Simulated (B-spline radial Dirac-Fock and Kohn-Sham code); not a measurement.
# Binding energies of Fr⁹⁺

System: the Fr⁹⁺ ion in the configuration [Xe] 4f14 5d10; nuclear rms radius 5.6951 fm (A = 223).

The run's input, task.json:

```json
{"items": [{
  "Z": 87,
  "q": 9,
  "cfg": [[1, 0, 2], [2, 0, 2], [2, 1, 6], [3, 0, 2], [3, 1, 6], [3, 2, 10], [4, 0, 2], [4, 1, 6], [4, 2, 10], [4, 3, 14], [5, 0, 2], [5, 1, 6], [5, 2, 10]],
  "A": 223,
  "rrms": 5.6951,
  "do": ["binding"]
}]}
```

Run with: `python xray_run.py task.json out`

Method: Dirac-Fock energy differences between relaxed states, corrected for Breit and QED terms. Computed with a radial B-spline solver. Electron correlation is not included. Energies are counted from the vacuum level.

All terms are in eV, carry their sign (relaxation lowers the binding energy) and add up to the binding energy; ⟨r⟩ is the mean radius of the orbital in the initial state.

| subshell | −ε (Koopmans) | relaxation | Gaunt | retardation | QED | binding energy | ⟨r⟩ (bohr) |
| --- | --- | --- | --- | --- | --- | --- | --- |
| K | 101957.2 | -95.46 | -436.93 | 41.69 | -210.13 | 101256.4 | 0.015 |
| L1 | 18907.4 | -55.65 | -51.48 | 3.89 | -33.55 | 18770.6 | 0.061 |
| L2 | 18172.7 | -61.05 | -87.49 | 8.74 | -1.79 | 18031.1 | 0.050 |
| L3 | 15259.6 | -55.99 | -56.97 | 13.13 | -4.10 | 15155.7 | 0.060 |
| M1 | 4830.5 | -29.59 | -9.86 | 0.71 | -7.89 | 4783.9 | 0.160 |
| M2 | 4498.9 | -31.03 | -16.98 | 1.42 | -0.65 | 4451.7 | 0.151 |
| M3 | 3830.3 | -28.24 | -10.62 | 2.59 | -1.08 | 3792.9 | 0.168 |
| M4 | 3299.4 | -31.69 | -7.54 | 0.72 | 0.56 | 3261.5 | 0.145 |
| M5 | 3161.3 | -30.75 | -5.23 | 0.78 | 0.21 | 3126.3 | 0.151 |
| N1 | 1300.3 | -11.21 | -2.16 | 0.16 | -2.05 | 1285.0 | 0.350 |
| N2 | 1152.7 | -11.28 | -3.82 | 0.31 | -0.13 | 1137.7 | 0.350 |
| N3 | 981.2 | -9.81 | -2.14 | 0.60 | -0.25 | 969.6 | 0.383 |
| N4 | 742.6 | -9.92 | -1.15 | 0.09 | 0.15 | 731.8 | 0.384 |
| N5 | 710.5 | -9.47 | -0.62 | 0.11 | 0.07 | 700.5 | 0.394 |
| N6 | 396.8 | -9.93 | 0.16 | -0.08 | 0.13 | 387.1 | 0.393 |
| N7 | 389.0 | -9.70 | 0.39 | -0.08 | 0.10 | 379.7 | 0.398 |
| O1 | 365.1 | -2.26 | -0.44 | 0.03 | -0.47 | 362.0 | 0.756 |
| O2 | 308.8 | -2.06 | -0.74 | 0.05 | -0.02 | 306.0 | 0.792 |
| O3 | 271.6 | -1.62 | -0.38 | 0.12 | -0.05 | 269.7 | 0.864 |
| O4 | 185.6 | -1.24 | -0.12 | 0.01 | 0.03 | 184.2 | 0.980 |
| O5 | 180.1 | -1.12 | -0.03 | 0.01 | 0.02 | 179.0 | 1.007 |

For the deepest level, K (1s), the Breit terms make up -0.390 % of the binding energy, QED -0.208 % and orbital relaxation -0.094 %.

Going to the tabulated ground configuration of the next ion removes an electron from O5 (5d5/2), computed at 179.0 eV. NIST lists 179 ± 2.2 eV as the ionisation energy of this species (theoretical), +0.03 eV from the computed value, within the stated uncertainty.
